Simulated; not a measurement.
def2 core potentials replace the inner electrons of In. The geometry has C3v symmetry (within 0.05 Å) and had no frequency check at the DFT level, so a distortion to lower symmetry isn't ruled out.

Species: In13P13H30 nanodot (charge 0, multiplicity 1).

The numbers are results of PBE-D3(BJ)/def2-SVP run with an electronic-structure code, not measurements. No frequencies were computed at this level.

Input:
```yaml
crystal:
  periodic: [false, false, false]
  atoms:
    - { symbol: In, position_ang: [-0.689651, -0.689699, -0.689707] }
    - { symbol: P, position_ang: [0.819241, 0.819299, 0.818087] }
    - { symbol: P, position_ang: [-2.17397, -2.173987, 0.945916] }
    - { symbol: P, position_ang: [-2.174778, 0.946387, -2.174003] }
    - { symbol: In, position_ang: [-0.668876, 2.325063, 2.324517] }
    - { symbol: P, position_ang: [0.946762, -2.174652, -2.173836] }
    - { symbol: In, position_ang: [2.324969, -0.668677, 2.324725] }
    - { symbol: In, position_ang: [2.325036, 2.325318, -0.670359] }
    - { symbol: In, position_ang: [-3.789674, -0.866914, 2.520735] }
    - { symbol: In, position_ang: [-3.790106, 2.520552, -0.866545] }
    - { symbol: P, position_ang: [-2.099388, 0.63937, 3.737295] }
    - { symbol: P, position_ang: [-2.099671, 3.737535, 0.639238] }
    - { symbol: In, position_ang: [-0.866842, -3.789712, 2.520653] }
    - { symbol: In, position_ang: [-0.867036, 2.520332, -3.789873] }
    - { symbol: P, position_ang: [0.639275, -2.099364, 3.737322] }
    - { symbol: P, position_ang: [0.638703, 3.737428, -2.100061] }
    - { symbol: In, position_ang: [2.520994, -3.789807, -0.866305] }
    - { symbol: In, position_ang: [2.520871, -0.86691, -3.789515] }
    - { symbol: P, position_ang: [3.737749, -2.09931, 0.639579] }
    - { symbol: P, position_ang: [3.737642, 0.639096, -2.0997] }
    - { symbol: P, position_ang: [-4.917702, 0.835966, 0.837067] }
    - { symbol: In, position_ang: [-1.199143, -1.199063, 5.344126] }
    - { symbol: In, position_ang: [-1.200574, 5.343774, -1.200486] }
    - { symbol: P, position_ang: [0.836298, -4.917548, 0.837109] }
    - { symbol: P, position_ang: [0.836334, 0.83599, -4.917113] }
    - { symbol: In, position_ang: [5.344201, -1.199845, -1.199793] }
    - { symbol: H, position_ang: [-2.981838, -2.981851, 0.144396] }
    - { symbol: H, position_ang: [-2.982157, 0.144012, -2.98152] }
    - { symbol: H, position_ang: [0.253148, 3.361423, 3.360964] }
    - { symbol: H, position_ang: [0.144608, -2.982136, -2.981466] }
    - { symbol: H, position_ang: [3.361096, 0.253483, 3.361286] }
    - { symbol: H, position_ang: [3.361269, 3.361894, 0.251777] }
    - { symbol: H, position_ang: [-4.910742, -1.854623, 3.387086] }
    - { symbol: H, position_ang: [-4.911825, 3.386214, -1.854122] }
    - { symbol: H, position_ang: [-2.949853, 1.441961, 4.494344] }
    - { symbol: H, position_ang: [-2.950355, 4.494665, 1.441532] }
    - { symbol: H, position_ang: [-1.854493, -4.910873, 3.386954] }
    - { symbol: H, position_ang: [-1.855025, 3.385454, -4.9117] }
    - { symbol: H, position_ang: [1.441896, -2.949763, 4.494413] }
    - { symbol: H, position_ang: [1.440436, 4.494988, -2.950902] }
    - { symbol: H, position_ang: [3.386871, -4.91139, -1.853856] }
    - { symbol: H, position_ang: [3.386259, -1.85494, -4.911104] }
    - { symbol: H, position_ang: [4.494873, -2.949933, 1.441944] }
    - { symbol: H, position_ang: [4.495154, 1.440865, -2.950552] }
    - { symbol: H, position_ang: [-6.185925, 0.436764, 0.437177] }
    - { symbol: H, position_ang: [-5.392898, 1.762838, 1.763168] }
    - { symbol: H, position_ang: [-0.544185, -0.544109, 6.768848] }
    - { symbol: H, position_ang: [-2.424768, -2.424663, 5.292013] }
    - { symbol: H, position_ang: [-0.547116, 6.769692, -0.546666] }
    - { symbol: H, position_ang: [-2.426572, 5.290094, -2.425788] }
    - { symbol: H, position_ang: [0.437168, -6.185746, 0.437067] }
    - { symbol: H, position_ang: [1.763053, -5.392798, 1.763299] }
    - { symbol: H, position_ang: [0.436964, 0.436418, -6.185379] }
    - { symbol: H, position_ang: [1.762716, 1.762595, -5.392283] }
    - { symbol: H, position_ang: [6.769778, -0.546018, -0.545598] }
    - { symbol: H, position_ang: [5.291099, -2.425837, -2.425106] }
basis:
  gaussian: { orbitals: def2-svp }
hamiltonian:
  xc: pbe
  dispersion: d3bj
relax:
  max_steps: 150
  f_tol: 0.02
scf:
  lower_state_search: "off"
```

Output:

```
[...]
these checks for a lower state are left out or cut short: stability, starts, cluster_reference, orbital_swaps, neighbouring_geometries, increment
8539 factors; their error is unknown
mean field evaluation 1: about -188406.9199 eV, gradient 6.8e1 eV
mean field evaluation 2: about -188398.1289 eV, gradient 8.6e1 eV
mean field evaluation 4: about -188421.3689 eV, gradient 9.2e0 eV
mean field evaluation 8: about -188421.6944 eV, gradient 4.9e-1 eV
mean field evaluation 16: about -188421.5856 eV, gradient 3.9e-4 eV
mean field -188421.58564329 eV, -6924.3655556530 hartree, gradient 2.6e-6 eV, S^2 0.000000; 0 other end points of the search recorded, 0 dependent functions left out
reference -188421.58580141 eV, -6924.3655614640 hartree; 249, 249 occupied and 473, 473 virtual orbitals, 8539 factors
relax step   1: F+E_penalty+E_count = -188425.80656909 eV  Δ(F+E_penalty+E_count) = +0.000e0 eV  max|allowed force component| = 1.063e0 eV/Å  Δτ_max = 0.0000 Å  (21 SCF iters, accepted)
these checks for a lower state are left out or cut short: stability, starts, cluster_reference, orbital_swaps, neighbouring_geometries, increment
8539 factors; their error is unknown
mean field evaluation 32: about -188421.9882 eV, gradient 2.8e-6 eV
mean field -188421.98821339 eV, -6924.3803498313 hartree, gradient 2.8e-6 eV, S^2 0.000000; 0 other end points of the search recorded, 0 dependent functions left out
reference -188421.98837062 eV, -6924.3803556093 hartree; 249, 249 occupied and 473, 473 virtual orbitals, 8539 factors
relax step   2: F+E_penalty+E_count = -188426.26412621 eV  Δ(F+E_penalty+E_count) = -4.576e-1 eV  max|allowed force component| = 3.883e-1 eV/Å  Δτ_max = 0.1943 Å  (25 SCF iters, accepted)
these checks for a lower state are left out or cut short: stability, starts, cluster_reference, orbital_swaps, neighbouring_geometries, increment
8539 factors; their error is unknown
mean field -188422.24884094 eV, -6924.3899277172 hartree, gradient 2.1e-6 eV, S^2 0.000000; 0 other end points of the search recorded, 0 dependent functions left out
reference -188422.24899711 eV, -6924.3899334562 hartree; 249, 249 occupied and 473, 473 virtual orbitals, 8539 factors
relax step   3: F+E_penalty+E_count = -188426.50919671 eV  Δ(F+E_penalty+E_count) = -2.451e-1 eV  max|allowed force component| = 8.752e-2 eV/Å  Δτ_max = 0.2000 Å  (20 SCF iters, accepted)
these checks for a lower state are left out or cut short: stability, starts, cluster_reference, orbital_swaps, neighbouring_geometries, increment
8539 factors; their error is unknown
mean field -188422.31999318 eV, -6924.3925425137 hartree, gradient 1.7e-6 eV, S^2 0.000000; 0 other end points of the search recorded, 0 dependent functions left out
reference -188422.32014917 eV, -6924.3925482463 hartree; 249, 249 occupied and 473, 473 virtual orbitals, 8539 factors
relax step   4: F+E_penalty+E_count = -188426.56357449 eV  Δ(F+E_penalty+E_count) = -5.438e-2 eV  max|allowed force component| = 1.135e-1 eV/Å  Δτ_max = 0.2000 Å  (20 SCF iters, accepted)
these checks for a lower state are left out or cut short: stability, starts, cluster_reference, orbital_swaps, neighbouring_geometries, increment
8539 factors; their error is unknown
mean field -188422.36144467 eV, -6924.3940658279 hartree, gradient 2.6e-6 eV, S^2 0.000000; 0 other end points of the search recorded, 0 dependent functions left out
reference -188422.36160015 eV, -6924.3940715418 hartree; 249, 249 occupied and 473, 473 virtual orbitals, 8539 factors
relax step   5: F+E_penalty+E_count = -188426.60076961 eV  Δ(F+E_penalty+E_count) = -3.720e-2 eV  max|allowed force component| = 1.172e-1 eV/Å  Δτ_max = 0.1950 Å  (19 SCF iters, accepted)
these checks for a lower state are left out or cut short: stability, starts, cluster_reference, orbital_swaps, neighbouring_geometries, increment
8539 factors; their error is unknown
mean field -188422.39196425 eV, -6924.3951874019 hartree, gradient 2.9e-6 eV, S^2 0.000000; 0 other end points of the search recorded, 0 dependent functions left out
reference -188422.39211977 eV, -6924.3951931169 hartree; 249, 249 occupied and 473, 473 virtual orbitals, 8539 factors
relax step   6: F+E_penalty+E_count = -188426.62336899 eV  Δ(F+E_penalty+E_count) = -2.260e-2 eV  max|allowed force component| = 1.296e-1 eV/Å  Δτ_max = 0.1931 Å  (19 SCF iters, accepted)
these checks for a lower state are left out or cut short: stability, starts, cluster_reference, orbital_swaps, neighbouring_geometries, increment
8539 factors; their error is unknown
mean field evaluation 64: about -188422.4037 eV, gradient 1.7e-1 eV
mean field -188422.40384581 eV, -6924.3956240409 hartree, gradient 2.7e-6 eV, S^2 0.000000; 0 other end points of the search recorded, 0 dependent functions left out
reference -188422.40400044 eV, -6924.3956297236 hartree; 249, 249 occupied and 473, 473 virtual orbitals, 8539 factors
relax step   7: F+E_penalty+E_count = -188426.63445912 eV  Δ(F+E_penalty+E_count) = -1.109e-2 eV  max|allowed force component| = 1.570e-1 eV/Å  Δτ_max = 0.1965 Å  (19 SCF iters, accepted)
these checks for a lower state are left out or cut short: stability, starts, cluster_reference, orbital_swaps, neighbouring_geometries, increment
8539 factors; their error is unknown
mean field -188422.40963917 eV, -6924.3958369429 hartree, gradient 2.3e-6 eV, S^2 0.000000; 0 other end points of the search recorded, 0 dependent functions left out
reference -188422.40979378 eV, -6924.3958426248 hartree; 249, 249 occupied and 473, 473 virtual orbitals, 8539 factors
relax step   8: F+E_penalty+E_count = -188426.64522510 eV  Δ(F+E_penalty+E_count) = -1.077e-2 eV  max|allowed force component| = 1.160e-1 eV/Å  Δτ_max = 0.0740 Å  (21 SCF iters, accepted)
these checks for a lower state are left out or cut short: stability, starts, cluster_reference, orbital_swaps, neighbouring_geometries, increment
8539 factors; their error is unknown
mean field -188422.42442020 eV, -6924.3963801360 hartree, gradient 2.7e-6 eV, S^2 0.000000; 0 other end points of the search recorded, 0 dependent functions left out
reference -188422.42457524 eV, -6924.3963858334 hartree; 249, 249 occupied and 473, 473 virtual orbitals, 8539 factors
relax step   9: F+E_penalty+E_count = -188426.65666086 eV  Δ(F+E_penalty+E_count) = -1.144e-2 eV  max|allowed force component| = 3.739e-2 eV/Å  Δτ_max = 0.1085 Å  (19 SCF iters, accepted)
these checks for a lower state are left out or cut short: stability, starts, cluster_reference, orbital_swaps, neighbouring_geometries, increment
8539 factors; their error is unknown
mean field -188422.42499220 eV, -6924.3964011567 hartree, gradient 2.2e-6 eV, S^2 0.000000; 0 other end points of the search recorded, 0 dependent functions left out
reference -188422.42514671 eV, -6924.3964068347 hartree; 249, 249 occupied and 473, 473 virtual orbitals, 8539 factors
relax step  10: F+E_penalty+E_count = -188426.66062124 eV  Δ(F+E_penalty+E_count) = -3.960e-3 eV  max|allowed force component| = 2.482e-2 eV/Å  Δτ_max = 0.0710 Å  (21 SCF iters, accepted)
these checks for a lower state are left out or cut short: stability, starts, cluster_reference, orbital_swaps, neighbouring_geometries, increment
8539 factors; their error is unknown
mean field evaluation 96: about -188422.4257 eV, gradient 2.2e-6 eV
mean field -188422.42571721 eV, -6924.3964278000 hartree, gradient 2.2e-6 eV, S^2 0.000000; 0 other end points of the search recorded, 0 dependent functions left out
reference -188422.42587175 eV, -6924.3964334796 hartree; 249, 249 occupied and 473, 473 virtual orbitals, 8539 factors
relax step  11: F+E_penalty+E_count = -188426.66211087 eV  Δ(F+E_penalty+E_count) = -1.490e-3 eV  max|allowed force component| = 1.838e-2 eV/Å  Δτ_max = 0.0490 Å  (21 SCF iters, accepted)
Total energy: -188426.66226542 eV, -6924.5521180752 hartree
Atom 0 at    -0.679755    -0.679867    -0.679665 Å, force    -0.018364    -0.018382    -0.018260 eV/Å
Atom 1 at     0.774749     0.774866     0.775133 Å, force     0.010561     0.010573     0.010647 eV/Å
Atom 2 at    -2.174031    -2.174216     0.807713 Å, force     0.001821     0.001830     0.012761 eV/Å
Atom 3 at    -2.174246     0.806819    -2.174310 Å, force     0.001720     0.012861     0.001842 eV/Å
Atom 4 at    -0.700328     2.275805     2.275118 Å, force    -0.003704     0.005187     0.005143 eV/Å
Atom 5 at     0.807187    -2.174278    -2.174138 Å, force     0.012854     0.001713     0.001827 eV/Å
Atom 6 at     2.275753    -0.699969     2.275295 Å, force     0.005181    -0.003704     0.005137 eV/Å
Atom 7 at     2.275268     2.275478    -0.699861 Å, force     0.005108     0.005109    -0.003757 eV/Å
Atom 8 at    -3.794366    -0.904716     2.387981 Å, force     0.007243    -0.000067    -0.001997 eV/Å
Atom 9 at    -3.794999     2.386889    -0.905128 Å, force     0.007232    -0.001816    -0.000147 eV/Å
Atom 10 at    -2.140846     0.586643     3.632024 Å, force    -0.003283    -0.004114     0.004155 eV/Å
Atom 11 at    -2.141347     3.631681     0.585510 Å, force    -0.003227     0.004398    -0.004104 eV/Å
Atom 12 at    -0.904450    -3.794339     2.388132 Å, force    -0.000057     0.007239    -0.001988 eV/Å
Atom 13 at    -0.904785     2.387290    -3.794552 Å, force     0.000036    -0.001887     0.007164 eV/Å
Atom 14 at     0.586669    -2.140601     3.632175 Å, force    -0.004119    -0.003293     0.004147 eV/Å
Atom 15 at     0.586122     3.631796    -2.140988 Å, force    -0.004143     0.004183    -0.003307 eV/Å
Atom 16 at     2.387356    -3.794796    -0.904783 Å, force    -0.001825     0.007242    -0.000133 eV/Å
Atom 17 at     2.387626    -0.904744    -3.794355 Å, force    -0.001907     0.000040     0.007178 eV/Å
Atom 18 at     3.631879    -2.140932     0.585845 Å, force     0.004396    -0.003255    -0.004100 eV/Å
Atom 19 at     3.631863     0.586394    -2.140797 Å, force     0.004191    -0.004136    -0.003326 eV/Å
Atom 20 at    -5.014277     0.767374     0.767916 Å, force    -0.003308     0.003981     0.003986 eV/Å
Atom 21 at    -0.803047    -0.802841     5.449947 Å, force     0.010472     0.010467    -0.013024 eV/Å
Atom 22 at    -0.804420     5.449794    -0.804531 Å, force     0.010276    -0.013072     0.010223 eV/Å
Atom 23 at     0.767842    -5.014157     0.768204 Å, force     0.003981    -0.003280     0.003971 eV/Å
Atom 24 at     0.767535     0.767318    -5.014175 Å, force     0.003981     0.003964    -0.003684 eV/Å
Atom 25 at     5.449929    -0.803835    -0.804110 Å, force    -0.013121     0.010305     0.010256 eV/Å
Atom 26 at    -2.983109    -2.983423    -0.055596 Å, force    -0.000981    -0.000981    -0.007851 eV/Å
Atom 27 at    -2.982866    -0.056947    -2.983486 Å, force    -0.000991    -0.007832    -0.000990 eV/Å
Atom 28 at     0.184071     3.336549     3.335011 Å, force    -0.001456    -0.004266    -0.004229 eV/Å
Atom 29 at    -0.056438    -2.983037    -2.983326 Å, force    -0.007834    -0.000989    -0.000988 eV/Å
Atom 30 at     3.336332     0.184607     3.335204 Å, force    -0.004264    -0.001456    -0.004230 eV/Å
Atom 31 at     3.335464     3.335853     0.184615 Å, force    -0.004222    -0.004224    -0.001468 eV/Å
Atom 32 at    -4.938567    -1.917950     3.213726 Å, force    -0.002225     0.001346     0.003063 eV/Å
Atom 33 at    -4.939405     3.212122    -1.918562 Å, force    -0.002184     0.003026     0.001440 eV/Å
Atom 34 at    -3.021678     1.418414     4.401083 Å, force    -0.000443     0.007138     0.000421 eV/Å
Atom 35 at    -3.022057     4.400797     1.417366 Å, force    -0.000533     0.000250     0.007066 eV/Å
Atom 36 at    -1.917604    -4.938609     3.213880 Å, force     0.001348    -0.002220     0.003061 eV/Å
Atom 37 at    -1.918153     3.212742    -4.938857 Å, force     0.001376     0.003053    -0.002166 eV/Å
Atom 38 at     1.418494    -3.021304     4.401323 Å, force     0.007131    -0.000437     0.000420 eV/Å
Atom 39 at     1.418049     4.400757    -3.021765 Å, force     0.007077     0.000309    -0.000467 eV/Å
Atom 40 at     3.212778    -4.939167    -1.918103 Å, force     0.003026    -0.002184     0.001440 eV/Å
Atom 41 at     3.213265    -1.918090    -4.938545 Å, force     0.003054     0.001374    -0.002171 eV/Å
Atom 42 at     4.401041    -3.021517     1.417791 Å, force     0.000249    -0.000522     0.007068 eV/Å
Atom 43 at     4.400793     1.418345    -3.021578 Å, force     0.000308     0.007086    -0.000461 eV/Å
Atom 44 at    -6.079465     0.089492     0.090517 Å, force     0.000229    -0.000142    -0.000068 eV/Å
Atom 45 at    -5.834199     1.598134     1.598407 Å, force     0.000259    -0.007982    -0.008040 eV/Å
Atom 46 at     0.290118     0.290463     6.243270 Å, force    -0.007858    -0.007850    -0.000244 eV/Å
Atom 47 at    -1.932631    -1.932493     6.142865 Å, force    -0.003926    -0.003923     0.008964 eV/Å
Atom 48 at     0.288062     6.244373     0.288509 Å, force    -0.007709    -0.000245    -0.007696 eV/Å
Atom 49 at    -1.934207     6.141523    -1.934759 Å, force    -0.003783     0.008801    -0.003739 eV/Å
Atom 50 at     0.090071    -6.079394     0.090773 Å, force    -0.000149     0.000209    -0.000072 eV/Å
Atom 51 at     1.598603    -5.834017     1.598753 Å, force    -0.007970     0.000246    -0.008027 eV/Å
Atom 52 at     0.089623     0.089260    -6.078942 Å, force     0.000021     0.000023     0.000480 eV/Å
Atom 53 at     1.597882     1.597712    -5.834631 Å, force    -0.008174    -0.008172     0.000347 eV/Å
Atom 54 at     6.244219     0.288820     0.288962 Å, force    -0.000209    -0.007685    -0.007679 eV/Å
Atom 55 at     6.141930    -1.933571    -1.934207 Å, force     0.008838    -0.003834    -0.003793 eV/Å
Dipole moment:    -1.004957    -1.005135    -1.004655 e Å
Checks for a lower state left out: stability, starts, cluster_reference, orbital_swaps, neighbouring_geometries, increment
```

Cost: very roughly 60 core-minutes.
